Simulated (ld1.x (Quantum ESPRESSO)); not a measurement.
**Sn (Z = 50): ultrasoft pseudisation with PBE, scalar-relativistic reference atom.**

tin (Sn), ultrasoft, made with ld1.x (Quantum ESPRESSO) 7.5 (PBE, scalar-relativistic). Core [Ar] 3d10 4s2, reference 4p6 4d10 5s1 5p3. Waves: 5s (bound): rcut 1.75, rcutus 2.10 bohr; 5s channel at 2.6 Ry: rcut 1.75, rcutus 2.10 bohr; 4p (bound): rcut 1.15, rcutus 1.30 bohr; 5p (bound): rcut 1.15, rcutus 1.30 bohr; 4d (bound): rcut 1.00, rcutus 1.30 bohr; 4d channel at 0.3 Ry: rcut 1.00, rcutus 1.30 bohr. Local part: all-electron potential smoothed inside 1.55 bohr (lloc = -1). Core correction: a·sin(br)/r model core, default radius (core density twice the valence density). Augmentation charge: PSQ, radius 1.10 bohr.

All-electron outer shells of the reference configuration (PBE, scalar-relativistic, ld1.x):

| shell | level (eV) | outermost node (bohr) | outermost maximum (bohr) |
| --- | --- | --- | --- |
| 3d | -474.96 | – | 0.25 |
| 4s | -135.48 | 0.40 | 0.74 |
| 4p | -91.24 | 0.41 | 0.79 |
| 4d | -27.32 | 0.39 | 0.88 |
| 5s | -11.41 | 0.98 | 1.99 |
| 5p | -4.32 | 1.09 | 2.52 |

Problem. Does this generation succeed?

Solution. No. ld1.x (Quantum ESPRESSO) 7.5 stopped with "chargeps: negative rho": the spherical valence density built from the smooth waves and the augmentation charge turned negative at some radius.

Run time: the calculation behind this lasted 0.14 s of wall time on one thread (processor not recorded).
